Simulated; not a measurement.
Coulomb parameter of the 6d shell of neutral copernicium in the model configuration [Rn] 5f14 6d8.5 7s2 7p1.5, as a second difference U = [E(n + 0.25) + E(n - 0.25) - 2 E(n)] / (0.25)^2 with all orbitals relaxed. "Bare": the charge of the atom changes with n. "Screened": the 7p shell takes up the change at fixed total charge, which measures U(6d,6d) + U(7p,7p) - 2 U(6d,7p). All-electron calculation, Dirac Kohn-Sham, PBEsol, spin-unpolarised, spherical densities, finite nucleus; open shells are shared between the two j in proportion to 2j + 1; Fermi nuclear charge, rms radius 6.07 fm (estimated from 0.836 A^(1/3) + 0.57 fm). Program: a radial shooting solver on a logarithmic mesh with Libxc functionals.

case	configuration	E - E(n) (eV)
start	[Rn] 5f14 6d8.5 7s2 7p1.5	0.000
bare +0.25	[Rn] 5f14 6d8.75 7s2 7p1.5	-3.039
bare -0.25	[Rn] 5f14 6d8.25 7s2 7p1.5	3.612
screened +0.25	[Rn] 5f14 6d8.75 7s2 7p1.25	-2.453
screened -0.25	[Rn] 5f14 6d8.25 7s2 7p1.75	2.576

U(bare) = 9.169 eV, U(screened by 7p) = 1.971 eV, against the Slater integral F0(6d,6d) = 14.254 eV with frozen orbitals. The step up makes a negative ion, whose loosely bound charge lowers the bare value.

Cost: 5 timed runs behind this needed 0.17 to 0.18 s of wall time each (median 0.17 s), on one thread (processor not recorded).
